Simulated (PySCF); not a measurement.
CH7FO2Si2, SMILES O[SiH2][C@@H](O)[SiH2]F. Atoms are numbered in the order given.

```xyz
13

O     -1.1311     1.7805     0.8045
Si    -1.4879     0.3099     0.1176
C     -0.0531    -0.9086     0.3959
O     -0.3456    -2.2147    -0.0904
Si     1.4829    -0.3241    -0.5172
F      1.5226     1.3040    -0.2660
H     -0.2736     2.1328     0.5334
H     -2.7036    -0.2266     0.7958
H     -1.7461     0.3954    -1.3535
H      0.1943    -0.9043     1.4792
H     -1.0859    -2.5716     0.4123
H      1.3590    -0.5519    -1.9804
H      2.7549    -0.8860     0.0129
```

Coordinates come from a PBE0-D3(BJ)/def2-SVP optimisation. The structure was generated by enumeration; whether it is a known compound was not checked. Other conformers were not sampled.

Computed with PySCF with HF/def2-TZVP.

Atomic charges (e):

```csv
atom,Löwdin,Mulliken,meta-Löwdin,IAO
O1,-0.18,-0.66,-0.81,-0.86
Si2,0.25,?,1.03,1.19
C3,-0.54,-0.21,-0.38,-0.52
O4,-0.06,?,-0.58,-0.59
Si5,0.34,0.69,1.11,1.27
F6,-0.10,?,-0.58,-0.60
H7,0.18,0.37,0.36,0.38
H8,-0.05,-0.07,-0.15,-0.19
H9,-0.05,-0.07,-0.17,-0.21
H10,0.14,0.10,0.09,0.12
H11,0.18,?,0.35,0.37
H12,-0.05,?,-0.14,-0.18
H13,-0.05,?,-0.14,-0.18
```

Question: What belongs in the gaps? (Estimate from the structure and the level; the computed values follow.)

Answer: 
- Si2, Mulliken: 0.60
- O4, Mulliken: -0.54
- F6, Mulliken: -0.46
- H11, Mulliken: 0.34
- H12, Mulliken: -0.04
- H13, Mulliken: -0.05

Question: Give the Mayer and Wiberg (Löwdin basis) orders of the bonds. (Estimate from the structure and the level; the computed values follow.)

Answer: 
```json
[
 {"bond": "O1–Si2", "Mayer": "1.07", "Wiberg": "1.62"},
 {"bond": "Si2–C3", "Mayer": "0.95", "Wiberg": "1.06"},
 {"bond": "C3–O4", "Mayer": "0.87", "Wiberg": "1.52"},
 {"bond": "C3–Si5", "Mayer": "0.97", "Wiberg": "1.09"},
 {"bond": "Si5–F6", "Mayer": "0.86", "Wiberg": "1.52"},
 {"bond": "O1–H7", "Mayer": "0.85", "Wiberg": "1.00"},
 {"bond": "Si2–H8", "Mayer": "0.97", "Wiberg": "0.93"},
 {"bond": "Si2–H9", "Mayer": "0.97", "Wiberg": "0.93"},
 {"bond": "C3–H10", "Mayer": "0.93", "Wiberg": "0.83"},
 {"bond": "O4–H11", "Mayer": "0.88", "Wiberg": "1.02"},
 {"bond": "Si5–H12", "Mayer": "0.97", "Wiberg": "0.94"},
 {"bond": "Si5–H13", "Mayer": "0.97", "Wiberg": "0.95"}
]
```
